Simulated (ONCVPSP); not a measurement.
# Configuration tests for Po (ONCV)

ONCVPSP 4.0.1 input, shortened (lines: element, Z, core and valence counts, functional; n l f; lmax; l rc ep ncon nbas qcut; lloc lpopt rc5 dvloc0; l nproj debl; icmod fcfact rcfact), revPBE, scalar-relativistic:

```
  Po 84.00   10    5  -102130      upf
    1    0    2.00
    2    0    2.00
    2    1    6.00
    3    0    2.00
    3    1    6.00
    3    2   10.00
    4    0    2.00
    4    1    6.00
    4    2   10.00
    4    3   14.00
    5    0    2.00
    5    1    6.00
    5    2   10.00
    6    0    1.00
    6    1    5.00
    2
    0    1.15    0.00    3    7    9.40
    1    1.40    0.00    4    7   12.10
    2    1.65    0.00    3    8   10.60
    4    5    0.80    0.00
    0    2    3.40
    1    2    3.50
    2    2    3.40
    0    0.00    0.00
```

Energies are relative to the spin-unpolarised reference configuration 5s2 5p6 5d10 6s1 6p5; without spin polarisation the order of configurations can differ from experiment.

(1) Give the all-electron excitation energy and the error of the potential for: 5s2 5p6 5d10 6s2 6p4; 5s2 5p6 5d10 6s2 6p3; 5s2 5p6 5d10 6s2 6p2; 5s2 5p6 5d9 6s2 6p4.

Note: ghosts flagged at negative energy: s at -127.0 eV; GHOST(+) flagged for p at 296.4 eV. A true bound ghost makes a file unfit for plane-wave use.

## Answers

(1)

```tsv
valence configuration	charge	ΔE all-electron (eV)	error AE − PS (meV)
5s2 5p6 5d10 6s2 6p4	0	-11.439	+1.1
5s2 5p6 5d10 6s2 6p3	+1	-2.288	-2.7
5s2 5p6 5d10 6s2 6p2	+2	14.630	-10
5s2 5p6 5d9 6s2 6p4	+1	28.247	-24
```

Run time: the ONCVPSP run behind this took 3.8 s of wall time on one thread (processor not recorded).
